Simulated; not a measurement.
A geometry optimisation was started from the structure below. Ge2H6O2 (intended: SMILES [OH][GeH2][O][GeH3]), every atom displaced at random, sigma 0.10 A.

```xyz
10

O      2.6472    -1.0126    -0.3255
Ge     0.6508    -0.9212    -0.2752
O      0.3487     0.8468     0.0641
Ge    -1.5034     0.9828     0.2708
H      2.9034     0.1455    -0.2703
H      0.2492    -1.4104    -1.5110
H      0.7172    -1.6862     1.1158
H     -2.2328     0.1495    -0.8412
H     -1.9051     2.4398     0.2403
H     -1.8753     0.4661     1.5323
```
Charge 0, spin multiplicity 1.

Calculation: PBE0/def2-TZVP, restricted.

After 37 energy evaluations the energy has fallen by 54.5 kcal/mol and the intended bonds are there. Against the start: Newly counted as bonds: O1–H5 (1.19 → 0.96 Å). The end point (C1): minimum.

Final geometry:
```xyz
10

O      2.1119    -0.0809     0.3449
Ge     0.8407    -1.1313    -0.3164
O     -0.5559    -0.1527    -0.7716
Ge    -1.4801     0.9654     0.2583
H      2.5005     0.4971    -0.3157
H      1.2980    -1.8130    -1.6141
H      0.4962    -2.0730     0.8440
H     -2.8860     1.0275    -0.3545
H     -0.8040     2.3463     0.2284
H     -1.5214     0.4148     1.6967
```

Bonds are judged by distance (1.2 times the sum of covalent radii, 1.32 for bridging hydrogen, 1.5 where pieces are held stiffly; atoms across a flat four-ring of two O, N, S or halogen bridges, and doubly bridged s-block atoms, are not joined).
